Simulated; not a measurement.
`CC[Te]B(O)O` → `OB(O)[TeH]` + `C=C`  (β-hydride elimination)

Computed with an electronic-structure code on PBE0-D4/def2-TZVP structures; ΔE is electronic, products minus reactants. CBS: MP2 limit from def2 TZ/QZ plus the TZ coupled-cluster correction, frozen cores. This one scheme is used for every species. def2 core potentials past Kr. For Te outer-core shells are correlated without core-valence functions, which leaves a few kJ/mol of doubt a bond. One conformer a species, not always the lowest.

```tsv
level	ΔE (eV)
SCS-MP2/def2-TZVPP	1.24
CCSD(T)/def2-TZVPP	1.21
```

(1) What does CCSD(T)/CBS give? (Best estimate.)

Largest T1 diagnostic among the species: 0.012.

Answers

(1) The program gave: +1.26 eV. The listed levels differ from it by -0.02, -0.05 eV.

The D4 term adds +0.19 eV with B3LYP and +0.11 eV with PBE0; it sums over pairs of atoms, weighted by their polarisabilities, and B3LYP, whose exchange is more repulsive, gets the larger term. From PBE to PBE0 (25 % exact exchange), in def2-TZVPP and without D4, ΔE moves by +0.09 eV. In def2-TZVPP, CCSD(T) changes the Hartree–Fock value by +0.40 eV (the triples alone add +0.04 eV) and MP2 changes it by +0.57 eV.

B3LYP here is the variant with VWN-RPA as its local correlation; programs differ in this.

CCSD(T)/CBS has its own doubt, a few kJ/mol and more with outer-core shells, so smaller differences from it don't rank the levels.

Wall times of runs on species here (6 to 13 atoms): PBE0-D4/def2-TZVPP single point (3 runs), 0.5 to 6.5 s each on 2 threads, plus one NVIDIA H100 GPU for one of the runs; PBE0-D4/def2-TZVP vibrational analysis (2 runs), 12 to 92 s each on 2 threads. The processor was AMD EPYC 7R13 (where recorded). Some hosts and some GPUs were shared, and the program was a development build.
